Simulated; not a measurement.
Co III, configuration [Ar] 3d7 (the NIST ground configuration). Calculated with a radial shooting solver on a logarithmic mesh with Libxc functionals: non-relativistic Kohn-Sham, PBEsol, spin-unpolarised, spherical densities, point nucleus.

Unscreened Slater integrals over Kohn-Sham orbitals (cm^-1). Empty in this configuration: 4s.

| integral | value |
|---|---|
| F0(3d,3d) | 201520 |
| F2(3d,3d) | 91916 |
| F4(3d,3d) | 56926 |
| F0(3d,3p) | 219220 |
| F2(3d,3p) | 102550 |
| G1(3d,3p) | 127060 |
| G3(3d,3p) | 76697 |
| F0(3d,3s) | 223400 |
| G2(3d,3s) | 95887 |
| F0(3d,2p) | 285080 |
| F2(3d,2p) | 53431 |
| G1(3d,2p) | 39449 |
| G3(3d,2p) | 22407 |
| F0(3d,4s) | 101250 |
| G2(3d,4s) | 12848 |
| F0(3p,3p) | 241810 |
| F2(3p,3p) | 120730 |
| F0(3p,3s) | 246740 |
| G1(3p,3s) | 163310 |
| F0(3p,2p) | 329330 |
| F2(3p,2p) | 65093 |
| G0(3p,2p) | 25090 |
| G2(3p,2p) | 26367 |
| F0(3p,4s) | 103640 |
| G1(3p,4s) | 6724.4 |
| F0(3s,3s) | 252130 |
| F0(3s,2p) | 336210 |
| G1(3s,2p) | 27306 |
| F0(3s,4s) | 104040 |
| G0(3s,4s) | 4846.5 |
| F0(2p,2p) | 885570 |
| F2(2p,2p) | 417900 |
| F0(2p,4s) | 111310 |
| G1(2p,4s) | 2474.0 |
| F0(4s,4s) | 80852 |

Derived for the open shells (J is the average intra-shell exchange parameter used in DFT+U). 3d: Racah B = F2/49 - 5 F4/441 = 1230 cm^-1, C = 35 F4/441 = 4518 cm^-1, C/B = 3.67, F4/F2 = 0.619, J = (F2 + F4)/14 = 10630 cm^-1.

Time and hardware: the calculation behind this needed 0.07 s on one thread (processor not recorded).
